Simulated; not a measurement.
The numbers below are computed, except where a source is named.
Neutral seaborgium inside a hard spherical wall (all orbitals vanish at R), configuration held at [Rn] 5f14 6d4 7s2 and not refilled when levels cross. Code: a radial shooting solver on a logarithmic mesh with Libxc functionals. Model: scalar-relativistic Kohn-Sham, LDA (Slater exchange, VWN5 correlation), spin-polarised, spherical densities, finite nucleus; open shells are filled with parallel spins first (spin-orbit coupling, left out, can overturn this in heavy ions); Fermi nuclear charge, rms radius 5.97 fm (estimated from 0.836 A^(1/3) + 0.57 fm). Eigenvalues in eV for spin up, with the zero of energy where the potential of the charges vanishes at infinity; a dash marks a level that is unbound or too diffuse for the functional's potential to be trusted. A positive occupied level is held by the wall or, in an anion where self-interaction has pushed it up, behind a barrier. The pressure on the wall is -dE/dV.

R (bohr)  E (hartree)  kinetic (hartree)    e(6p)    e(5f)   e(7s)   e(6d)  e(7p, empty)  e(7d, empty)  pressure (GPa)
free      -40435.4022          51203.382  -40.958  -29.700  -7.599  -4.523        -1.486             -               0
15        -40435.4022          51203.382  -40.958  -29.699  -7.598  -4.523        -1.482         1.347        < 0.0001
10        -40435.4020          51203.385  -40.934  -29.675  -7.580  -4.501        -1.365         2.885         0.00831
8         -40435.3987          51203.417  -40.763  -29.499  -7.449  -4.352        -0.943         4.938           0.166
6         -40435.3561          51203.720  -39.626  -28.305  -6.474  -3.340         1.196        11.001            3.85
3.5       -40434.0347          51209.828  -29.478  -16.973   8.606   7.911        26.771        55.127             397
3         -40432.3459          51217.068  -22.736   -9.260  23.444  17.010        49.359        87.063            1360
2.5       -40427.7168          51236.431   -9.023    5.566  57.775  36.391        97.363        149.34            5740
2         -40412.4252          51296.792   26.122   38.262  148.65  85.667        213.27        288.64           32300
1.5       -40347.1779          51531.796   149.02   125.83  436.04  247.35        552.64        668.42          277000

Timing: 10 timed runs behind this took 0.42 to 0.51 s of wall time each (median 0.45 s), on one thread (processor not recorded).
